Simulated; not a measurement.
Reaction (formal exchange of groups at the Se–Si bond): `N[SiH2][SiH2][SeH]` + `C#CSC` → `CSC#C[SeH]` + `N[SiH2][SiH3]`

Isolated molecules relaxed with PBE0-D4/def2-TZVP; ΔE leaves out vibrations. CBS: MP2 limit from def2 TZ/QZ plus the TZ coupled-cluster correction, frozen cores. This one scheme is used for every species. DFT in def2-TZVPP. B3LYP here is the variant with VWN-RPA as its local correlation; programs differ in this. For Se outer-core shells are correlated without core-valence functions, which leaves a few kJ/mol of doubt a bond. Scalar relativity is left out up to krypton. One conformer a species, not always the lowest.

```tsv
level	ΔE (kcal/mol)	difference from CCSD(T)/CBS
PBE-D4	21.0	-3.7
r2SCAN-D4	22.0	-2.7
PBE0-D4	22.5	-2.2
B3LYP-D4	22.1	-2.6
ωB97X-V	22.8	-1.9
ωB97M-V	23.8	-0.9
B2PLYP	21.5	-3.2
r2SCAN	21.8	-2.9
B3LYP	20.7	-4.0
HF/def2-TZVPP	23.6	-1.1
MP2/def2-TZVPP	22.5	-2.2
CCSD/def2-TZVPP	22.7	-2.0
CCSD(T)/def2-TZVPP	22.3	-2.4
HF/def2-QZVPP	23.5	-1.2
SCS-MP2/def2-QZVPP	23.1	-1.6
CCSD/CBS(def2)	25.1	0.4
CCSD(T)/CBS	24.7	0
```

Largest T1 diagnostic among the species: 0.012.

The D4 term adds +1.4 kcal/mol with B3LYP and +0.8 kcal/mol with PBE0; it sums over pairs of atoms, weighted by their polarisabilities, and B3LYP, whose exchange is more repulsive, gets the larger term. From PBE to PBE0 (25 % exact exchange), in def2-TZVPP and without D4, ΔE moves by +1.6 kcal/mol. In def2-TZVPP, CCSD(T) changes the Hartree–Fock value by −1.3 kcal/mol (the triples alone add −0.4 kcal/mol) and MP2 changes it by −1.1 kcal/mol.

CCSD(T)/CBS has its own doubt, a few kJ/mol and more with outer-core shells, so smaller differences from it don't rank the levels.

Wall-clock times of runs on species here (8 to 11 atoms): PBE-D4/def2-TZVPP single point (4 runs), 2.5 to 6 s each on 2 to 4 threads; B97M-V/def2-TZVPP single point (3 runs), 9 to 15 s each on 2 to 4 threads; CCSD(T)/def2-QZVPP single point, 20 s on one NVIDIA H100 GPU, with 2 threads; PBE0-D4/def2-TZVP vibrational analysis (2 runs), 93 s to 2.4 min each on 2 to 4 threads. The processor was Arm Neoverse V1 (where recorded). Some hosts and some GPUs were shared, so the times are rough. The program was a development build.
